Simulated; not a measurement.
Species: Rf XCIII. Configuration: [Ne] 3s2. Method: Dirac Kohn-Sham, PBEsol, spin-unpolarised, spherical densities, point nucleus; computed with a radial shooting solver on a logarithmic mesh with Libxc functionals.

Spin-orbit splittings of the eigenvalues, e(l+1/2) - e(l-1/2), with zeta = 2 splitting/(2l+1) and mean radii in bohr:

| shell | occ. | splitting (eV) | zeta (eV) | <r> j=l-1/2 | <r> j=l+1/2 |
|---|---|---|---|---|---|
| 2p | 6 | 7403 | 4935 | 0.03614 | 0.04779 |
| 3p | 0 | 2068 | 1379 | 0.1046 | 0.1221 |
| 3d | 0 | 419.1 | 167.6 | 0.1030 | 0.1080 |

The calculation behind this took 0.08 s (wall time) on one thread (processor not recorded).
